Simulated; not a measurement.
Reaction (redistribution): `NB([SiH3])CF` + `B[CH2][GeH3]` → `BCB(N)[SiH3]` + `F[CH2][GeH3]`

Gas-phase electronic energies from the program, PBE0-D4/def2-TZVP geometries. CCSD(T)/CBS adds triple-zeta CCSD(T) − MP2 to the extrapolated MP2 energy (def2 sets, frozen cores). Functionals use def2-TZVPP. B3LYP here is the variant with VWN-RPA as its local correlation; programs differ in this. For Ge outer-core shells are correlated without core-valence functions, which leaves a few kJ/mol of doubt a bond. Scalar relativity is left out up to krypton. Each species was taken in one conformer, which may not be the lowest.

`NB([SiH3])CF`:

```xyz
12

N    -1.352    0.895    0.267
B    -0.234    0.091    0.128
Si    1.012    0.314   -1.451
C     0.028   -0.997    1.238
F    -0.951   -0.981    2.237
H    -1.615    1.619   -0.379
H    -1.977    0.788    1.052
H     2.397    0.650   -1.015
H     0.545    1.407   -2.354
H     1.101   -0.934   -2.262
H     0.047   -2.008    0.812
H     0.999   -0.845    1.727
```

`B[CH2][GeH3]`:

```xyz
10

B    -0.791    1.106   -0.685
C     0.521    0.738    0.002
Ge    0.238   -1.180    0.466
H    -0.938    0.920   -1.860
H    -1.725    1.501   -0.045
H     0.722    1.216    0.962
H     1.415    0.724   -0.625
H     0.071   -2.025   -0.806
H    -0.999   -1.351    1.360
H     1.486   -1.648    1.230
```

`BCB(N)[SiH3]`:

```xyz
14

B     1.613    1.201    0.378
C     1.041   -0.121    0.917
B    -0.081   -0.397   -0.189
N     0.310   -0.744   -1.480
Si   -2.048   -0.196    0.233
H     1.102    2.253    0.644
H     2.529    1.198   -0.397
H     0.570   -0.042    1.899
H     1.756   -0.949    0.895
H    -0.342   -0.939   -2.221
H     1.275   -0.840   -1.758
H    -2.916   -0.424   -0.961
H    -2.343    1.168    0.757
H    -2.466   -1.167    1.285
```

`F[CH2][GeH3]`:

```xyz
8

F     0.302    1.099   -1.601
C     0.598   -0.012   -0.827
Ge   -0.533   -0.040    0.792
H     1.657    0.028   -0.558
H     0.428   -0.907   -1.432
H    -2.012   -0.100    0.387
H    -0.169   -1.289    1.613
H    -0.270    1.221    1.626
```

(1) Is it downhill or uphill in electronic energy at CCSD(T)/CBS, and by how much? (An estimate is asked.)

(2) What do these levels give: r2SCAN-D4, PBE0-D4, ωB97M-V, B2PLYP, PBE, PBE0, B3LYP, HF/def2-TZVPP, SCS-MP2/def2-TZVPP, HF/def2-QZVPP, MP2/def2-QZVPP, HF/CBS(def2)? (An estimate is asked.)

Largest T1 diagnostic among the species: 0.013.

## Answers

(1) The program gave: Uphill: ΔE = +30.2 kJ/mol.

(2) The program gave: r2SCAN-D4 27.9, PBE0-D4 28.0, ωB97M-V 28.5, B2PLYP 30.3, PBE 26.8, PBE0 29.1, B3LYP 30.1, HF/def2-TZVPP 33.6, SCS-MP2/def2-TZVPP 30.1, HF/def2-QZVPP 32.9, MP2/def2-QZVPP 30.2, HF/CBS(def2) 32.8 kJ/mol.

In def2-TZVPP, CCSD(T) changes the Hartree–Fock value by −4.1 kJ/mol (the triples alone add −0.9 kJ/mol) and MP2 changes it by −3.6 kJ/mol.

Wall times of runs on species here (8 to 14 atoms): PBE0-D4/def2-TZVPP single point (4 runs), 2.4 to 2.7 s each; r2SCAN-D4/def2-TZVPP single point (4 runs), 2.8 to 5.5 s each; wB97M-V/def2-TZVPP single point (4 runs), 8 to 12 s each; MP2/def2-QZVPP single point (4 runs), 17 to 22 s each; CCSD(T)/def2-TZVPP single point (4 runs), 64 s to 2.8 min each; PBE0-D4/def2-TZVP vibrational analysis (3 runs), 85 s to 2.3 min each. They ran on 2 to 4 threads of various Arm Neoverse and Intel Xeon processors. The hosts were shared, so the times are rough. The program was a development build.
